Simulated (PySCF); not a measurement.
Here is a job for PySCF.
```python
from pyscf import gto, scf, dft

mol = gto.M(
    atom='''
C    -1.07915954    0.80471714    0.46936932
C    -0.04836408   -0.00593759   -0.32804863
C     1.39428838    0.34107717    0.07615452
N    -0.21711907   -1.39064999   -0.33760558
H    -0.89961562    1.87102773    0.35566196
H    -1.00600059    0.55029311    1.52521850
H    -2.08954199    0.58374515    0.12869427
H    -0.14041673    0.30364008   -1.39314223
H     1.60498101    1.38879700   -0.12026471
H     1.52882117    0.14230775    1.13630000
H     2.08694516   -0.28087274   -0.48222523
H    -1.16592748   -1.66352831   -0.09185464
''',
    basis='6-31g',
    spin=1,
    verbose=4,
)

mf = dft.UKS(mol)
mf.xc = 'b3lyp5'
mf.kernel()
mf.analyze()
```

What is the computed number of basis functions (B3LYP5/6-31G run with PySCF)?

52

What is the computed dipole moment (B3LYP5/6-31G)?

1.99 D

What is the computed HOMO energy (B3LYP5/6-31G)?

-6.40 eV

Estimate the <S^2> that B3LYP5/6-31G returns for this input.

0.753

Predict the total energy from B3LYP5/6-31G.

-173.6503 Eh

Estimate the nuclear repulsion energy that B3LYP5/6-31G returns for this input.

127.4802 Eh

These values belong to the state on which the SCF converged, which isn't shown to be the lowest.
